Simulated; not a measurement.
`O=C(S)N[SiH3]` + H₂S → `[SiH3]S` + `NC(=O)S`  (ligand exchange at the Si–N bond)

Calculated with an electronic-structure code (gas phase, PBE0-D4/def2-TZVP geometries, no zero-point term in ΔE). CBS: MP2 limit from def2 TZ/QZ plus the TZ coupled-cluster correction, frozen cores. This one scheme is used for every species. Functionals use def2-TZVPP. B3LYP here is the variant with VWN-RPA as its local correlation; programs differ in this. Each species was taken in one conformer, which may not be the lowest.

```json
{"level": "PBE-D4", "ΔE (kJ/mol)": "-11.3", "difference from CCSD(T)/CBS": "-12.0"}
{"level": "r2SCAN-D4", "ΔE (kJ/mol)": "-7.0", "difference from CCSD(T)/CBS": "-7.7"}
{"level": "PBE0-D4", "ΔE (kJ/mol)": "-9.9", "difference from CCSD(T)/CBS": "-10.6"}
{"level": "ωB97X-V", "ΔE (kJ/mol)": "-2.9", "difference from CCSD(T)/CBS": "-3.6"}
{"level": "ωB97M-V", "ΔE (kJ/mol)": "-2.0", "difference from CCSD(T)/CBS": "-2.7"}
{"level": "B2PLYP", "ΔE (kJ/mol)": "-2.0", "difference from CCSD(T)/CBS": "-2.7"}
{"level": "PBE", "ΔE (kJ/mol)": "-14.5", "difference from CCSD(T)/CBS": "-15.2"}
{"level": "r2SCAN", "ΔE (kJ/mol)": "-8.1", "difference from CCSD(T)/CBS": "-8.8"}
{"level": "PBE0", "ΔE (kJ/mol)": "-12.8", "difference from CCSD(T)/CBS": "-13.5"}
{"level": "B3LYP", "ΔE (kJ/mol)": "-6.1", "difference from CCSD(T)/CBS": "-6.8"}
{"level": "HF/def2-TZVPP", "ΔE (kJ/mol)": "-0.5", "difference from CCSD(T)/CBS": "-1.2"}
{"level": "MP2/def2-TZVPP", "ΔE (kJ/mol)": "1.9", "difference from CCSD(T)/CBS": "1.2"}
{"level": "SCS-MP2/def2-TZVPP", "ΔE (kJ/mol)": "3.7", "difference from CCSD(T)/CBS": "3.0"}
{"level": "CCSD(T)/def2-TZVPP", "ΔE (kJ/mol)": "3.3", "difference from CCSD(T)/CBS": "2.6"}
{"level": "SCS-MP2/def2-QZVPP", "ΔE (kJ/mol)": "2.4", "difference from CCSD(T)/CBS": "1.7"}
{"level": "HF/CBS(def2)", "ΔE (kJ/mol)": "0.8", "difference from CCSD(T)/CBS": "0.1"}
{"level": "CCSD(T)/CBS", "ΔE (kJ/mol)": "0.7", "difference from CCSD(T)/CBS": "0"}
```

Largest T1 diagnostic among the species: 0.015.

The D4 term adds +4.8 kJ/mol with B3LYP and +2.9 kJ/mol with PBE0; it sums over pairs of atoms, weighted by their polarisabilities, and B3LYP, whose exchange is more repulsive, gets the larger term.

CCSD(T)/CBS has its own doubt, a few kJ/mol and more with outer-core shells, so smaller differences from it don't rank the levels.

Wall times of runs on species here (3 to 10 atoms): PBE-D4/def2-TZVPP single point (4 runs), 0.2 to 2.5 s each on 2 to 4 threads; r2SCAN-D4/def2-TZVPP single point (4 runs), 0.45 to 4.9 s each on 2 to 4 threads; wB97X-V/def2-TZVPP single point (4 runs), 0.45 to 7.5 s each on 2 to 4 threads; CCSD(T)/def2-QZVPP single point, 8 s on 2 threads; PBE0-D4/def2-TZVP relaxation (4 runs), 0.6 to 22 s each on 2 to 4 threads; PBE0-D4/def2-TZVP vibrational analysis (3 runs), 2.9 to 62 s each on 2 threads. They ran on Arm Neoverse V1 or Arm Neoverse V2 (where recorded). Some hosts were shared, and the program was a development build.
